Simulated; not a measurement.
C2H2BrCl (`C=C(Cl)Br`) at its PBE0-D4/def2-TZVP geometry, where that method's forces vanish. Total charge 0; spin multiplicity 1.

```xyz
6

C    -0.3961   -0.6921    0.0815
C     0.2220    0.4663   -0.0651
Cl   -0.5724    1.8869   -0.5996
Br    2.0551    0.6811    0.3003
H     0.1436   -1.5649    0.4216
H    -1.4522   -0.7773   -0.1387
```

Problem. What forces (eV/Å) does PBE-D4/def2-TZVPP give on these atoms? (Estimate.)

Solution. Computed: 
```
C1  -0.221 -0.429  0.056
C2   0.119  0.292 -0.045
Cl3 -0.174  0.316 -0.118
Br4  0.398  0.046  0.080
H5   0.094 -0.189  0.068
H6  -0.215 -0.036 -0.040
```

Wall-clock times of runs on this molecule (6 atoms): PBE-D4/def2-TZVPP single point, 1.3 s; PBE0-D4/def2-TZVP vibrational analysis, 54 s. They ran on 2 threads (processor not recorded). The program was a development build.
